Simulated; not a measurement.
All-electron atom: W XXXI in [Ar] 3d10 4s1 4p6 4d8 5p1 (not the ground configuration). Calculated with a radial shooting solver on a logarithmic mesh with Libxc functionals: scalar-relativistic Kohn-Sham, Wu-Cohen GGA, spin-polarised, spherical densities, point nucleus; open shells are filled with parallel spins first (spin-orbit coupling, left out, can overturn this in heavy ions).

Unscreened Slater integrals over Kohn-Sham orbitals (hartree). They are taken over the spin-up orbitals.

F0(5p,5p): 1.1373
F2(5p,5p): 0.60532
F0(5p,4d): 1.3675
F2(5p,4d): 0.49230
G1(5p,4d): 0.13818
G3(5p,4d): 0.14296
F0(5p,4p): 1.3704
F2(5p,4p): 0.48983
G0(5p,4p): 0.10605
G2(5p,4p): 0.13914
F0(5p,4s): 1.3803
G1(5p,4s): 0.13679
F0(4d,4d): 2.0446
F2(4d,4d): 1.0454
F4(4d,4d): 0.71102
F0(4d,4p): 2.0521
F2(4d,4p): 1.0559
G1(4d,4p): 1.3196
G3(4d,4p): 0.84313
F0(4d,4s): 2.0886
G2(4d,4s): 1.0464
F0(4p,4p): 2.0645
F2(4p,4p): 1.0797
F0(4p,4s): 2.1008
G1(4p,4s): 1.4231
F0(4s,4s): 2.1406

Derived for the open shells (J is the average intra-shell exchange parameter used in DFT+U). 4d: Racah B = F2/49 - 5 F4/441 = 0.01327 hartree, C = 35 F4/441 = 0.05643 hartree, C/B = 4.25, F4/F2 = 0.680, J = (F2 + F4)/14 = 0.1255 hartree. 5p: J = F2/5 = 0.1211 hartree.

The calculation behind this needed 0.28 s on one thread of Arm Neoverse N1. The host was shared with other jobs, which can slow a run.
